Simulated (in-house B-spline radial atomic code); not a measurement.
# Response and correlation of No²⁺

Closed shell [Rn] 5f14. Computed with a B-spline radial code for spherical atoms: Dirac-Hartree-Fock, relativistic RPA (time-dependent Dirac-Hartree-Fock) for the response and second-order many-body perturbation theory for correlation, no-pair Dirac-Coulomb Hamiltonian, finite nucleus.

Command:
```bash
python run_mb.py task.json out
```
Settings (nuclear radius in fm, box in bohr, cutoff in hartree):
```
basis_form          2
Z                   102
core_configuration  [Rn] 5f14
rms_radius          5.89892
mass_number         259
speed_of_light      137.036
box_radius          18.686
lmax                7
intervals           63
virtual_cutoff      260100.0
```

Run time, properties included: 48 s on 1 thread of Arm Neoverse V1 (shared host).

| multipole (bohr³, bohr⁵, bohr⁷) | uncoupled | coupled RPA |
| --- | --- | --- |
| dipole | 11.163 | 8.4937 |
| quadrupole | 15.967 | ? |
| octupole | 132.61 | 206.92 |

(1) What is the coupled quadrupole polarisability?

(2) Which subshells carry the dipole polarisability?

(3) What does the dipole shielding factor come to?

Dipole polarisability at imaginary frequency:

```
u (Eh)  α(iu) (bohr³)
     0          8.494
 0.104          8.285
  0.26          7.521
  0.52          6.217
 0.779          5.173
  1.04          4.338
  1.56          3.159
  2.08          2.405
   2.6          1.898
  3.64          1.276
   5.2         0.7977
  7.79         0.4422
  10.4         0.2814
  15.6         0.1456
    26        0.06292
    52        0.02013
```

(4) What dispersion coefficients follow for two such ions (the dispersion part alone)?

Lowest J = 1 odd-parity excitations:

| energy (eV) | oscillator strength | leading channel | weight |
| --- | --- | --- | --- |
| 7.6362 | 0.0396 | 5f7/2 → d5/2 | 0.732 |
| 10.164 | 0.0609 | 5f5/2 → d5/2 | 0.868 |
| 10.454 | 0.152 | 5f5/2 → d3/2 | 0.854 |
| 18.436 | 0.000182 | 5f7/2 → d5/2 | 0.987 |
| 20.822 | 0.00275 | 5f5/2 → d3/2 | 0.787 |
| 20.993 | 0.000608 | 5f5/2 → d5/2 | 0.796 |
| 21.979 | 0.00593 | 5f7/2 → d5/2 | 0.971 |
| 22.346 | 0.143 | 6p3/2 → s1/2 | 0.61 |

Second-order correlation energy by the highest angular momentum of the excited pair (hartree): s -0.04854, p -0.3511, d -1.078, f -1.955, g -2.616, h -0.8513, i -0.3968, k -0.1955.

(5) What is the second-order correlation energy at the partial-wave limit?

## Answers

(1) 20.122 atomic units, +26 % against the uncoupled value.

(2) 6p3/2 42.4 %, 5f7/2 36.4 %, 5f5/2 16.3 %.

(3) The dipole shielding factor is 0.984, against the exact N/Z = 100/102 = 0.980 of the non-relativistic theorem.

(4) C6 = (3/π)∫α(iu)²du = 60.16 hartree·bohr⁶ and C8 = 795.4 hartree·bohr⁸.

(5) The listed waves sum to -7.4912 hartree; extrapolating the increments as (l + 1/2)⁻⁴ gives -7.8908 hartree, -2.15 eV per electron.
